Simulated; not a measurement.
Geometry (Å), basis def2-TZVPD:
```xyz
2

Zn     0.00000     0.00000    -0.79087
Cl     0.00000     0.00000     1.39565
```

Output of a run of the program:

```
Functional definition: BHLYP
integrals: 0.04 GiB planned
687 factors; integrals over basis functions are off by at most 1.2e-3 eV
mean field: 0.48 GiB planned
mean field evaluation 1: about -60940.9784 eV, gradient 1.6e1 eV
mean field evaluation 2: about -60940.8717 eV, gradient 2.2e1 eV
mean field evaluation 4: about -60942.2271 eV, gradient 9.3e-1 eV
mean field evaluation 8: about -60942.3642 eV, gradient 1.8e-1 eV
mean field evaluation 16: about -60942.3647 eV, gradient 1.5e-4 eV
mean field -60942.36467051 eV, -2239.5905934229 hartree, gradient 2.1e-5 eV, S^2 0.752848; 0 other end points of the search recorded, 0 dependent functions left out
the calculation of the forces begins
reference -60942.36480429 eV, -2239.5905983392 hartree; 24, 23 occupied and 73, 74 virtual orbitals, 687 factors
Total energy: -60942.36480429 eV, -2239.5905983392 hartree
Atom 0 at    -0.000000    -0.000000    -0.790869 Å, force     0.000000    -0.000000     0.167237 eV/Å
Atom 1 at     0.000000     0.000000     1.395651 Å, force     0.000000     0.000000    -0.167237 eV/Å
Dipole moment:     0.000000     0.000000    -0.667767 e Å
```

### Question
Write an input that produces this run.

### Answer
One answer among several that fit: 
Input:
```yaml
crystal:
  periodic: [false, false, false]
  atoms:
    - {symbol: Zn, position_ang: [-0.00000000, -0.00000000, -0.79086917]}
    - {symbol: Cl, position_ang: [0.00000000, 0.00000000, 1.39565148]}
basis:
  gaussian:
    orbitals: def2-TZVPD
hamiltonian:
  xc: {name: BHLYP}
magnetization: {spin_polarized: true, initial_magnetization: 1}
output: {forces: true}
```

The spin state was set by rule; other spins were not relaxed.
